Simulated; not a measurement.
Nudged elastic band run: CH4N2OSn

Input file:

```yaml
crystal:
  periodic: [false, false, false]
  atoms:
    - { symbol: "N", position_ang: [-0.303192, 0.03649, -1.975968] }
    - { symbol: Sn, position_ang: [0.220929, -0.704141, -0.197132] }
    - { symbol: "N", position_ang: [1.421047, 0.463396, 1.046171] }
    - { symbol: C, position_ang: [0.381674, 0.636814, 1.792768] }
    - { symbol: O, position_ang: [-0.797076, 0.114421, 1.513311] }
    - { symbol: H, position_ang: [-0.967063, -0.46942, -2.553099] }
    - { symbol: H, position_ang: [-0.431519, 1.039629, -2.061664] }
    - { symbol: H, position_ang: [0.12764, -2.407417, -0.296929] }
    - { symbol: H, position_ang: [0.43606, 1.243928, 2.715442] }
basis:
  gaussian: { orbitals: def2-SVP }
hamiltonian:
  xc: pbe0
  dispersion: d4
neb:
  order_check: false
  images: 7
  f_tol: 0.05
  max_iterations: 60
  final_atoms:
    - { symbol: "N", position_ang: [-0.57652639, 0.06473169, -1.86894506] }
    - { symbol: Sn, position_ang: [0.18281501, -0.68719795, -0.18799289] }
    - { symbol: "N", position_ang: [1.41956156, 0.48185673, 1.02806284] }
    - { symbol: C, position_ang: [0.40312245, 0.63529732, 1.80922441] }
    - { symbol: O, position_ang: [-0.77841248, 0.10437972, 1.5577538] }
    - { symbol: H, position_ang: [-0.72599465, -0.51734016, -2.68507791] }
    - { symbol: H, position_ang: [-0.40937159, 1.03375091, -2.11567314] }
    - { symbol: H, position_ang: [0.0949037, -2.39071847, -0.2933641] }
    - { symbol: H, position_ang: [0.47840237, 1.22894022, 2.73891205] }
  initial_path:
    images:
      - { positions_ang: [[-0.303192, 0.03649, -1.975968], [0.220929, -0.704141, -0.197132], [1.421047, 0.463396, 1.046171], [0.381674, 0.636814, 1.792768], [-0.797076, 0.114421, 1.513311], [-0.967063, -0.46942, -2.553099], [-0.431519, 1.039629, -2.061664], [0.12764, -2.407417, -0.296929], [0.43606, 1.243928, 2.715442]] }
      - { positions_ang: [[-0.35071885, 0.05511719, -1.98026831], [0.16956872, -0.70185274, -0.19970947], [1.35393765, 0.47548689, 0.99057939], [0.4018993, 0.63670151, 1.81776719], [-0.80630862, 0.12110661, 1.45071629], [-0.99936803, -0.4930705, -2.55709573], [-0.34120804, 1.05812785, -2.06850727], [0.19342082, -2.40137361, -0.23626228], [0.46727705, 1.20345679, 2.7656802]] }
      - { positions_ang: [[-0.3982457, 0.07374438, -1.98456863], [0.11820844, -0.69956447, -0.20228694], [1.28682831, 0.48757779, 0.93498778], [0.4221246, 0.63658901, 1.84276638], [-0.81554124, 0.12779222, 1.38812159], [-1.03167307, -0.516721, -2.56109246], [-0.25089708, 1.0766267, -2.07535055], [0.25920163, -2.39533022, -0.17559557], [0.49849411, 1.16298559, 2.81591839]] }
      - { positions_ang: [[-0.44577255, 0.09237156, -1.98886894], [0.06684816, -0.69727621, -0.20486441], [1.21971896, 0.49966868, 0.87939617], [0.4423499, 0.63647652, 1.86776557], [-0.82477386, 0.13447784, 1.32552688], [-1.0639781, -0.54037149, -2.56508919], [-0.16058612, 1.09512555, -2.08219382], [0.32498245, -2.38928683, -0.11492885], [0.52971116, 1.12251438, 2.86615659]] }
      - { positions_ang: [[-0.4932994, 0.11099875, -1.99316926], [0.01548789, -0.69498794, -0.20744187], [1.15260961, 0.51175958, 0.82380457], [0.46257519, 0.63636402, 1.89276476], [-0.83400648, 0.14116345, 1.26293217], [-1.09628313, -0.56402199, -2.56908592], [-0.07027516, 1.1136244, -2.0890371], [0.39076326, -2.38324344, -0.05426214], [0.56092821, 1.08204317, 2.91639479]] }
      - { positions_ang: [[-0.51410615, 0.09943199, -1.96211321], [0.05731967, -0.69304045, -0.20257963], [1.2193476, 0.50428387, 0.87486913], [0.44771201, 0.63609734, 1.87187967], [-0.82010798, 0.13196752, 1.33663758], [-1.00371101, -0.55235153, -2.59808392], [-0.15504926, 1.09365603, -2.09569611], [0.31679837, -2.3851122, -0.11403763], [0.54029675, 1.11876744, 2.87202411]] }
      - { positions_ang: [[-0.53491289, 0.08786522, -1.93105716], [0.09915145, -0.69109295, -0.19771738], [1.28608559, 0.49680815, 0.9259337], [0.43284882, 0.63583067, 1.85099458], [-0.80620948, 0.12277159, 1.41034299], [-0.91113889, -0.54068107, -2.62708191], [-0.23982337, 1.07368766, -2.10235512], [0.24283348, -2.38698096, -0.17381312], [0.51966529, 1.1554917, 2.82765342]] }
      - { positions_ang: [[-0.55571964, 0.07629845, -1.90000111], [0.14098323, -0.68914545, -0.19285514], [1.35282357, 0.48933244, 0.97699827], [0.41798564, 0.63556399, 1.83010949], [-0.79231098, 0.11357565, 1.48404839], [-0.81856677, -0.52901062, -2.65607991], [-0.32459748, 1.05371929, -2.10901413], [0.16886859, -2.38884972, -0.23358861], [0.49903383, 1.19221596, 2.78328274]] }
      - { positions_ang: [[-0.57652639, 0.06473169, -1.86894506], [0.18281501, -0.68719795, -0.18799289], [1.41956156, 0.48185673, 1.02806284], [0.40312245, 0.63529732, 1.80922441], [-0.77841248, 0.10437972, 1.5577538], [-0.72599465, -0.51734016, -2.68507791], [-0.40937159, 1.03375091, -2.11567314], [0.0949037, -2.39071847, -0.2933641], [0.47840237, 1.22894022, 2.73891205]] }
```

Run as:

```bash
$ dft run input.yaml --threads 2 --pin off --max-ram 3072MiB --backend cpu --events-out ev --progress --plain --runs-dir out
```

Output, in part (warnings, iteration lines, the closing report on the highest movable image, with atoms numbered from 0):

```
NEB end point (image 0): max|allowed force component| = 1.465e-2 eV/Å (the criterion of neb.relax_end_points is 1.000e-2)
NEB end point (image 8): max|allowed force component| = 5.108e-3 eV/Å (the criterion of neb.relax_end_points is 1.000e-2)
NEB iter   1: max|band force component| = 7.139e0 eV/Å  barrier→ = 3.2120 eV  barrier← = 3.1997 eV  Δτ_max = 0.1956 Å  (262 SCF iters)
NEB iter   2: max|band force component| = 4.595e0 eV/Å  barrier→ = 1.2959 eV  barrier← = 1.2836 eV  Δτ_max = 0.1993 Å  (267 SCF iters)
NEB iter   3: max|band force component| = 2.716e0 eV/Å  barrier→ = 0.4350 eV  barrier← = 0.4226 eV  Δτ_max = 0.1981 Å  (249 SCF iters)
NEB iter   4: max|band force component| = 1.358e0 eV/Å  barrier→ = 0.1889 eV  barrier← = 0.1765 eV  Δτ_max = 0.1657 Å  (223 SCF iters)
NEB iter   5: max|band force component| = 1.060e0 eV/Å  barrier→ = 0.0769 eV  barrier← = 0.0645 eV  Δτ_max = 0.1940 Å  (223 SCF iters)
NEB iter   6: max|band force component| = 7.499e-1 eV/Å  barrier→ = 0.0588 eV  barrier← = 0.0464 eV  Δτ_max = 0.1218 Å  (227 SCF iters)
NEB iter   7: max|band force component| = 7.074e-1 eV/Å  barrier→ = 0.0290 eV  barrier← = 0.0166 eV  Δτ_max = 0.1599 Å  (225 SCF iters)
NEB iter   8: max|band force component| = 1.229e0 eV/Å  barrier→ = 0.0533 eV  barrier← = 0.0409 eV  Δτ_max = 0.0873 Å  (226 SCF iters)
NEB iter   9: max|band force component| = 2.999e0 eV/Å  barrier→ = 0.3127 eV  barrier← = 0.3004 eV  Δτ_max = 0.0449 Å  (228 SCF iters)
NEB iter  10: max|band force component| = 1.368e0 eV/Å  barrier→ = 0.0996 eV  barrier← = 0.0873 eV  Δτ_max = 0.0871 Å  (225 SCF iters)
NEB iter  11: max|band force component| = 1.702e0 eV/Å  barrier→ = 0.1119 eV  barrier← = 0.0995 eV  Δτ_max = 0.0440 Å  (221 SCF iters)
NEB iter  12: max|band force component| = 2.007e0 eV/Å  barrier→ = 0.0520 eV  barrier← = 0.0396 eV  Δτ_max = 0.0219 Å  (225 SCF iters)
NEB iter  13: max|band force component| = 3.479e-1 eV/Å  barrier→ = 0.0120 eV  barrier← = -0.0003 eV  CI = image 7  Δτ_max = 0.0438 Å  (231 SCF iters)
NEB iter  14: max|band force component| = 2.401e-1 eV/Å  barrier→ = 0.0127 eV  barrier← = 0.0004 eV  CI = image 7  Δτ_max = 0.0863 Å  (218 SCF iters)
NEB iter  15: max|band force component| = 9.495e-2 eV/Å  barrier→ = 0.0151 eV  barrier← = 0.0027 eV  CI = image 6  Δτ_max = 0.0418 Å  (228 SCF iters)
NEB iter  16: max|band force component| = 1.161e-1 eV/Å  barrier→ = 0.0138 eV  barrier← = 0.0014 eV  CI = image 6  Δτ_max = 0.0214 Å  (216 SCF iters)
NEB iter  17: max|band force component| = 2.684e-1 eV/Å  barrier→ = 0.0158 eV  barrier← = 0.0034 eV  CI = image 7  Δτ_max = 0.0106 Å  (220 SCF iters)
NEB iter  18: max|band force component| = 1.432e-1 eV/Å  barrier→ = 0.0137 eV  barrier← = 0.0014 eV  CI = image 7  Δτ_max = 0.0199 Å  (205 SCF iters)
NEB iter  19: max|band force component| = 1.603e-1 eV/Å  barrier→ = 0.0129 eV  barrier← = 0.0005 eV  CI = image 7  Δτ_max = 0.0100 Å  (220 SCF iters)
NEB iter  20: max|band force component| = 3.235e-2 eV/Å  barrier→ = 0.0129 eV  barrier← = 0.0005 eV  CI = image 7  Δτ_max = 0.0000 Å  (407 SCF iters)
Total energy: -11948.29727722 eV, -439.0918260909 hartree
Atom 0 at    -0.523393     0.061178    -1.881726 Å, force    -0.001567    -0.017003     0.033534 eV/Å
Atom 1 at     0.187262    -0.690976    -0.186055 Å, force     0.010429    -0.003884     0.001732 eV/Å
Atom 2 at     1.416820     0.482956     1.029558 Å, force     0.002385    -0.002299     0.013753 eV/Å
Atom 3 at     0.399822     0.635123     1.810599 Å, force    -0.017710    -0.003075    -0.028597 eV/Å
Atom 4 at    -0.780508     0.102050     1.559324 Å, force     0.004106     0.000046     0.003438 eV/Å
Atom 5 at    -0.771328    -0.514287    -2.676852 Å, force    -0.001080     0.012220    -0.011486 eV/Å
Atom 6 at    -0.408477     1.039631    -2.115544 Å, force    -0.003945     0.008595    -0.024561 eV/Å
Atom 7 at     0.095709    -2.393966    -0.294388 Å, force    -0.001166     0.001239     0.000022 eV/Å
Atom 8 at     0.472593     1.231992     2.737984 Å, force     0.008549     0.004162     0.012165 eV/Å
Dipole moment:    -0.132318    -0.302713    -0.675134 e Å
```

The forces met the threshold. The top lies less than 8 meV above the higher end, about what the thresholds resolve: that end is a shoulder or a very shallow well. A vibrational analysis at the climbing image gives one clearly imaginary mode, 148i cm⁻¹: a first-order saddle point.

Final band (atoms are numbered from 1 in the order of the input):

```
image  path coordinate (Å)  energy (eV)  height of N1 over the plane of its neighbours (Å)
    0                 0.00        0.000                                               0.24
    1                 0.06        0.001                                               0.21
    2                 0.11        0.002                                               0.18
    3                 0.17        0.005                                               0.12
    4                 0.22        0.009                                               0.07
    5                 0.28        0.011                                               0.01
    6                 0.33        0.013                                              -0.05
    7                 0.39        0.013                                              -0.11
    8                 0.46        0.012                                              -0.18
```

Run time: 5.8 min on 2 threads of Arm Neoverse V2, on a shared host, peak memory 0.24 GiB.
